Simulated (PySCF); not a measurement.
Q: Give a PBE0-D3(BJ)/def2-SVP geometry of trans-Ru(CN)2(CO)4, `N#[C][Ru]([C]#N)(<-[C-]#[O+])(<-[C-]#[O+])(<-[C-]#[O+])<-[C-]#[O+]`. (Singlet state.)

A: 
```xyz
13
C6N2O4Ru angstrom
Ru     0.002   -0.004    0.002
C     -0.019   -0.023    2.057
N     -0.033   -0.034    3.219
C      0.022    0.013   -2.052
N      0.031    0.024   -3.215
C      1.962   -0.001    0.021
O      3.091    0.002    0.031
C     -1.957   -0.005   -0.020
O     -3.086   -0.006   -0.035
C      0.001    1.956    0.019
O      0.000    3.085    0.028
C      0.006   -1.964   -0.013
O      0.011   -3.093   -0.021
```

Orientation and origin are arbitrary. Atoms count from 1 in this order. All 4 C–O bonds measure 1.129 Å. Ru1 (ruthenium bonded to 6 C) is octahedral (the three widest angles are 179.9°, 179.9° and 179.9°, the others run from 89.9° to 90.1°). The 6 C–Ru bonds span 1.959 Å (Ru1–C10) to 2.055 Å (Ru1–C4), a spread of 0.096 Å.

Bonds between heavy atoms (Å): Ru1–C2 2.055, Ru1–C4 2.055, Ru1–C6 1.960, Ru1–C8 1.960, Ru1–C10 1.959, Ru1–C12 1.961, C2–N3 1.162, C4–N5 1.162, C6–O7 1.129, C8–O9 1.129, C10–O11 1.129, C12–O13 1.129.

Level of theory: PySCF 2.14.0, PBE0-D3(BJ)/def2-SVP geometry optimisation, gas phase, def2 core potentials past Kr.

Point group: D4h (tolerance 0.08 Å). Stationary, but not proved a minimum.

Hardware: one thread of an Arm Neoverse V1, shared host with 32 logical CPUs at a one-minute load of 22. Cost: 5.1 min wall, 0.96 GiB resident at most. These figures are those of the optimisation.
